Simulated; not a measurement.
Reactions of `C=C[SiH](Cl)N[SiH2]Cl`.

Computed with an electronic-structure code on PBE0-D4/def2-TZVP structures; ΔE is electronic, products minus reactants. CCSD(T)/CBS is the MP2 limit (def2-TZVPP, def2-QZVPP) plus CCSD(T) − MP2 in def2-TZVPP, frozen cores. This one scheme is used for every species. Functionals use def2-TZVPP. For Br, Ge outer-core shells are correlated without core-valence functions, which leaves a few kJ/mol of doubt a bond. Scalar relativity is left out up to krypton. Each species was taken in one conformer, which may not be the lowest.

```json
{"reaction": "`C=C[SiH](Cl)N[SiH2]Cl` + `O[SiH](O)O` → `C=C[SiH](O)Cl` + `O[SiH](O)N[SiH2]Cl`", "PBE-D4 (kJ/mol)": "2", "B2PLYP (kJ/mol)": "3"}
{"reaction": "`C=C[SiH](Cl)N[SiH2]Cl` + `NCF` → `C=C[SiH](N)Cl` + `FCN[SiH2]Cl`", "PBE-D4 (kJ/mol)": "13", "B2PLYP (kJ/mol)": "11"}
{"reaction": "`C=C[SiH](Cl)N[SiH2]Cl` + `O[SiH](F)S` → `O[SiH](F)S[SiH2]Cl` + `C=C[SiH](N)Cl`", "PBE-D4 (kJ/mol)": "-9", "B2PLYP (kJ/mol)": "2"}
{"reaction": "`C=C[SiH](Cl)N[SiH2]Cl` + `C=C[Si](N)(O)F` → `C=C[SiH](F)N[SiH2]Cl` + `C=C[Si](N)(O)Cl`", "PBE-D4 (kJ/mol)": "3", "B2PLYP (kJ/mol)": "4"}
{"reaction": "`C=C[SiH](Cl)N[SiH2]Cl` + H₂S → `S[SiH2]Cl` + `C=C[SiH](N)Cl`", "PBE-D4 (kJ/mol)": "-3", "B2PLYP (kJ/mol)": "4"}
{"reaction": "`C=C[SiH](Cl)N[SiH2]Cl` + `CC(N)=O` → `CC(=O)N[SiH2]Cl` + `C=C[SiH](N)Cl`", "PBE-D4 (kJ/mol)": "4", "B2PLYP (kJ/mol)": "3"}
{"reaction": "`C=C[SiH](Cl)N[SiH2]Cl` + `[CH3][AlH][Br]` → `C=C[SiH](Cl)Br` + `[CH3][AlH][NH][SiH2]Cl`", "PBE-D4 (kJ/mol)": "32", "B2PLYP (kJ/mol)": "34"}
{"reaction": "`C=C[SiH](Cl)N[SiH2]Cl` + `[Cl][GeH3]` → `C=C[SiH](Cl)Cl` + `Cl[SiH2][NH][GeH3]`", "PBE-D4 (kJ/mol)": "29", "B2PLYP (kJ/mol)": "28"}
{"reaction": "`C=C[SiH](Cl)N[SiH2]Cl` + `O[SiH](O)F` → `O[SiH](F)O[SiH2]Cl` + `C=C[SiH](N)Cl`", "PBE-D4 (kJ/mol)": "-49", "B2PLYP (kJ/mol)": "-58"}
{"reaction": "`C=C[SiH](Cl)N[SiH2]Cl` + `C[SiH](N)Cl` → `C[SiH](Cl)N[SiH2]Cl` + `C=C[SiH](N)Cl`", "PBE-D4 (kJ/mol)": "-3", "B2PLYP (kJ/mol)": "-2"}
```

Give the CCSD(T)/CBS values in the same order. (Best estimate.)

Computed: 5, 14, 0, 5, 7, 1, 37, 27, -54, -3 kJ/mol.

Largest T1 diagnostic: 0.014, for `CC(N)=O`.

Wall times of runs on species here (3 to 14 atoms): PBE0-D4/def2-TZVPP single point (26 runs), 0.25 to 5.5 s each on 2 to 4 threads, plus one NVIDIA H100 GPU for 7 of the runs; PBE0-D4/def2-TZVP vibrational analysis (18 runs), 2.9 s to 3.8 min each on 2 to 4 threads, plus one NVIDIA H100 GPU for one of the runs. They ran on various AMD EPYC and Arm Neoverse processors (where recorded). Some hosts and some GPUs were shared with other jobs. The program was a development build.
